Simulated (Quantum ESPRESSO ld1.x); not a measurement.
The uranium ion U25+, 67 electrons, occupied as [Kr] 4d10 4f14 5s2 5p5.

Calculated with ld1.x of Quantum ESPRESSO 7.5: scalar-relativistic Kohn-Sham, LDA (Slater exchange, Perdew-Zunger correlation), spin-polarised, spherical densities, point nucleus; open shells are filled with parallel spins first.

Energy parts (Ry):
part                       energy
total                  -55440.908
kinetic                 65356.190
electron-nucleus      -137363.638
Hartree                 17433.065
exchange-correlation     -866.525

Orbitals (lengths in bohr, moments of r in powers of bohr; r(90%) holds 90 % of the orbital's charge):
| orbital | occ. | eigenvalue (Ry) | <r> | <1/r> | <r^2> | r(90%) |
|---|---|---|---|---|---|---|
| 1s up | 1 | -8574.65 | 0.01364 | 123.0 | 0.0002615 | 0.0253 |
| 1s down | 1 | -8574.62 | 0.01364 | 123.0 | 0.0002615 | 0.0253 |
| 2s up | 1 | -1641.28 | 0.05729 | 28.96 | 0.003907 | 0.0895 |
| 2s down | 1 | -1641.26 | 0.05729 | 28.96 | 0.003907 | 0.0895 |
| 2p up | 3 | -1371.11 | 0.05340 | 24.15 | 0.003496 | 0.0874 |
| 2p down | 3 | -1371.09 | 0.05340 | 24.15 | 0.003496 | 0.0874 |
| 3s up | 1 | -448.285 | 0.1477 | 10.68 | 0.02500 | 0.217 |
| 3s down | 1 | -448.269 | 0.1477 | 10.68 | 0.02500 | 0.217 |
| 3p up | 3 | -373.295 | 0.1520 | 9.327 | 0.02681 | 0.227 |
| 3p down | 3 | -373.278 | 0.1520 | 9.326 | 0.02681 | 0.227 |
| 3d up | 5 | -308.544 | 0.1382 | 8.658 | 0.02230 | 0.214 |
| 3d down | 5 | -308.528 | 0.1382 | 8.658 | 0.02230 | 0.214 |
| 4s up | 1 | -147.010 | 0.3187 | 4.683 | 0.1146 | 0.455 |
| 4s down | 1 | -146.984 | 0.3187 | 4.683 | 0.1145 | 0.455 |
| 4p up | 3 | -122.356 | 0.3427 | 4.124 | 0.1332 | 0.494 |
| 4p down | 3 | -122.327 | 0.3426 | 4.124 | 0.1331 | 0.494 |
| 4d up | 5 | -97.6944 | 0.3539 | 3.739 | 0.1438 | 0.522 |
| 4d down | 5 | -97.6622 | 0.3537 | 3.740 | 0.1437 | 0.522 |
| 4f up | 7 | -71.6201 | 0.3459 | 3.416 | 0.1391 | 0.532 |
| 4f down | 7 | -71.5862 | 0.3457 | 3.418 | 0.1389 | 0.532 |
| 5s up | 1 | -64.0846 | 0.6294 | 2.249 | 0.4410 | 0.879 |
| 5s down | 1 | -63.9600 | 0.6292 | 2.251 | 0.4407 | 0.879 |
| 5p up | 3 | -55.5120 | 0.6863 | 2.008 | 0.5256 | 0.961 |
| 5p down | 2 | -55.3809 | 0.6863 | 2.008 | 0.5256 | 0.961 |

The highest occupied level is 5p down at -753.50 eV. For comparison, the ionisation energy in NIST's Atomic Spectra Database is 770 eV (theoretical). In exact Kohn-Sham theory the highest level is minus the ionisation energy; the functional's error, spin-orbit coupling or QED terms that a run lacks, the filling of open shells and the uncertainty of a tabulated value can all part the two. Spin moment in Bohr magnetons: 1. Summed over all electrons, <r^2> = 8.384 bohr^2, which gives a Langevin (diamagnetic) susceptibility term of -6.64 x 10^-6 cm^3/mol.

Beside tabulated values, note that scalar-relativistic runs lack spin-orbit coupling.

Cost: the calculation behind this took 0.94 s on one thread (processor not recorded).
